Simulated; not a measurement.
Stepwise reaction of `C[SiH2][SiH](C)F` with hydrogen chloride, as a gas-phase model of exchange steps in deposition or etching. ΔE in kJ/mol.

Computed with an electronic-structure code on PBE0-D4/def2-TZVP structures; ΔE is electronic, products minus reactants. CCSD(T)/CBS adds triple-zeta CCSD(T) − MP2 to the extrapolated MP2 energy (def2 sets, frozen cores). This one scheme is used for every species. DFT in def2-TZVPP. B3LYP here is the variant with VWN-RPA as its local correlation; programs differ in this. One conformer a species, not always the lowest.

```json
{"step": "1", "reaction": "`C[SiH2][SiH](C)F` + HCl → `C[SiH](F)[SiH2]Cl` + CH₄", "PBE-D4": "-97.9", "B3LYP-D4": "-103.7", "ωB97M-V": "-101.5", "CCSD(T)/CBS": "-100.8"}
{"step": "2", "reaction": "`C[SiH](F)[SiH2]Cl` + HCl → `F[SiH](Cl)[SiH2]Cl` + CH₄", "PBE-D4": "-99.7", "B3LYP-D4": "-103.4", "ωB97M-V": "-101.3", "CCSD(T)/CBS": "-100.7"}
```

(1) By hand: ΔE of the 2 steps together at CCSD(T)/CBS.

Results:

(1) (-100.8) + (-100.7) = -201.5 kJ/mol, or -100.8 kJ/mol a step.

In ΔE the steps differ by no more than 0.1 kJ/mol. All are downhill at CCSD(T)/CBS. PBE-D4 differs from CCSD(T)/CBS by 1.0 to 2.9 kJ/mol a step. Only this route is followed, and other bonds may react first. Isolated molecules leave out the surface, adducts and barriers. Largest T1 diagnostic: 0.011.

Wall-clock times of runs on species here (2 to 14 atoms): PBE-D4/def2-TZVPP single point (5 runs), 0.25 to 2.4 s each; CCSD(T)/def2-TZVPP single point (5 runs), 0.25 s to 4.3 min each. They ran on 2 to 4 threads of various AMD EPYC and Intel Xeon processors (where recorded). Some hosts were shared, so the times are rough. The program was a development build.
